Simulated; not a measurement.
Reactions of C$_{2}$H$_{6}$AlFOSi, SMILES `C=C(F)[SiH2][O][AlH2]`.

Computed with an electronic-structure code on PBE0-D4/def2-TZVP structures; ΔE is electronic, products minus reactants. CCSD(T)/CBS is the MP2 limit (def2-TZVPP, def2-QZVPP) plus CCSD(T) − MP2 in def2-TZVPP, frozen cores. This one scheme is used for every species. Functionals use def2-TZVPP. For Se outer-core shells are correlated without core-valence functions, which leaves a few kJ/mol of doubt a bond. Scalar relativity is left out up to krypton. One conformer a species, not always the lowest. Close contacts that the SMILES don't draw, and that count in the energies: Al···F 2.08 Å in `C=C(F)[SiH2][O][AlH2]`; Al···F 1.99 Å in `[F][Al]([F])[S][AlH2]`.

```csv
reaction,ωB97M-V (kJ/mol)
`C=C(F)[SiH2][O][AlH2]` + `[AlH3]` → `[AlH2][O][SiH2][AlH2]` + `C=CF`,38
`C=C(F)[SiH2][O][AlH2]` + `O=CO[SiH3]` → `O=[C]([AlH2])O[SiH3]` + `C=C(F)[SiH2]O`,191
`C=C(F)[SiH2][O][AlH2]` + H₂O → `O[SiH2][O][AlH2]` + `C=CF`,-90
`C=C(F)[SiH2][O][AlH2]` + H₂Se → `[AlH2][SeH]` + `C=C(F)[SiH2]O`,58
`C=C(F)[SiH2][O][AlH2]` + `[AlH3]` → `C=C(F)[SiH2][AlH2]` + `[OH][AlH2]`,135
`C=C(F)[SiH2][O][AlH2]` + `[AlH2][CH2][SiH3]` → `C=C(F)[SiH2][AlH2]` + `[AlH2][O]C[SiH3]`,265
`C=C(F)[SiH2][O][AlH2]` + H₂Se → `C=C(F)[SiH2][SeH]` + `[OH][AlH2]`,74
`C=C(F)[SiH2][O][AlH2]` + `[F][Al]([F])[SH]` → `[F][Al]([F])[S][AlH2]` + `C=C(F)[SiH2]O`,35
`C=C(F)[SiH2][O][AlH2]` + HCl → `C=C(F)[SiH2]Cl` + `[OH][AlH2]`,39
`C=C(F)[SiH2][O][AlH2]` + `N=C=O` → `O=C=[N][AlH2]` + `C=C(F)[SiH2]O`,36
```

Task: Give the CCSD(T)/CBS values in the same order. (Estimate.)

Result: the program gave: 32, 194, -87, 57, 129, 264, 71, 37, 41, 37 kJ/mol.

Largest T1 diagnostic: 0.018, for `N=C=O`.

Wall times of runs on species here (2 to 12 atoms): PBE0-D4/def2-TZVPP single point (22 runs), 0.2 to 4.9 s each on 2 to 4 threads; CCSD(T)/def2-TZVPP single point (22 runs), 0.25 s to 9.1 min each on 2 to 4 threads, plus one NVIDIA H100 GPU for one of the runs. They ran on various AMD EPYC, Arm Neoverse and Intel Xeon processors (where recorded). Some hosts and some GPUs were shared with other jobs. The program was a development build.
